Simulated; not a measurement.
Correlation energies from several functionals, in hartree. Species: Rn3+ [Hg] 6p3; Co4+ [Ar] 3d5. Method: non-relativistic Kohn-Sham, exchange-only LDA, spin-polarised, spherical densities, point nucleus; computed with a radial shooting solver on a logarithmic mesh with Libxc functionals. Every spin shell is full or empty, so the densities are truly spherical. Functionals are evaluated on that one density, not self-consistently.

[
 {"functional": "PW92", "Rn3+": "-8.8231", "Co4+": "-2.0635"},
 {"functional": "VWN5", "Rn3+": "-8.8590", "Co4+": "-2.0739"},
 {"functional": "Chachiyo", "Rn3+": "-8.7290", "Co4+": "-2.0242"},
 {"functional": "PBE", "Rn3+": "-5.1931", "Co4+": "-1.0417"},
 {"functional": "PBEsol", "Rn3+": "-5.8103", "Co4+": "-1.1992"},
 {"functional": "LYP", "Rn3+": "-4.5509", "Co4+": "-1.0678"},
 {"functional": "P86", "Rn3+": "-5.8359", "Co4+": "-1.1821"},
 {"functional": "PW91", "Rn3+": "-5.5750", "Co4+": "-1.1415"},
 {"functional": "AM05", "Rn3+": "-8.3282", "Co4+": "-1.8964"},
 {"functional": "OP (B88)", "Rn3+": "-4.4630", "Co4+": "-1.0369"},
 {"functional": "revTPSS", "Rn3+": "-5.2295", "Co4+": "-1.0624"},
 {"functional": "SCAN", "Rn3+": "-5.2230", "Co4+": "-1.0327"},
 {"functional": "r2SCAN", "Rn3+": "-5.2417", "Co4+": "-1.0406"},
 {"functional": "B95", "Rn3+": "-6.4820", "Co4+": "-1.2556"},
 {"functional": "Tao-Mo", "Rn3+": "-5.0802", "Co4+": "-0.98475"}
]

Of two timed runs behind this, the shorter took 0.2 s of wall time and the longer 0.43 s, on one thread (processor not recorded).
